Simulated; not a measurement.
Start from `O[SiH2]OCF` and change one atom or group to get `FCO[SiH2]Br`.

PBE0-D4/def2-TZVP geometries, multiplicity 1. Each molecule was computed in one conformer, which needn't be the lowest.

Scalar relativity is left out up to krypton.

```csv
property,`O[SiH2]OCF`
HOMO–LUMO gap (PBE/def2-TZVPP) / eV,6.69
HOMO–LUMO gap (B3LYP/def2-TZVPP) / eV,8.66
LUMO energy (ωB97M-V/def2-TZVPP) / eV,1.86
HOMO–LUMO gap (PBE0/def2-TZVPP) / eV,9.20
HOMO–LUMO gap (ωB97M-V/def2-TZVPP) / eV,13.12
HOMO energy (ωB97M-V/def2-TZVPP) / eV,-11.26
```

Task: What does the change do to each property? (Estimate.)

Result: Computed: 
```
                               property  `FCO[SiH2]Br`  shift
    HOMO–LUMO gap (PBE/def2-TZVPP) / eV           6.47  -0.22
  HOMO–LUMO gap (B3LYP/def2-TZVPP) / eV           8.18  -0.48
  LUMO energy (ωB97M-V/def2-TZVPP) / eV           1.90   0.04
   HOMO–LUMO gap (PBE0/def2-TZVPP) / eV           8.66  -0.54
HOMO–LUMO gap (ωB97M-V/def2-TZVPP) / eV          12.68  -0.44
  HOMO energy (ωB97M-V/def2-TZVPP) / eV         -10.78   0.48
```

With PBE0 the HOMO rises by 0.33 eV and the LUMO falls by 0.21 eV, so the gap narrows by about 0.54 eV. PBE moves the HOMO by 0.00 eV and ωB97M-V by 0.48 eV.

B3LYP here is the variant with VWN-RPA as its local correlation; programs differ in this.

Spin–orbit coupling is left out; it splits and shifts lone-pair levels of the heavy atoms by tenths of an eV.

Positive LUMOs are unbound, so they and the gaps depend on the basis.

Wall-clock times of runs on species here (9 to 10 atoms): PBE0-D4/def2-TZVPP single point (2 runs), 1.9 to 3.9 s each; wB97M-V/def2-TZVPP single point (2 runs), 6 to 15 s each; PBE0-D4/def2-TZVP relaxation (2 runs), 27 s to 2.8 min each. They ran on 4 threads of Arm Neoverse N1 or Intel Xeon 6975P-C. The hosts were shared, and the program was a development build.
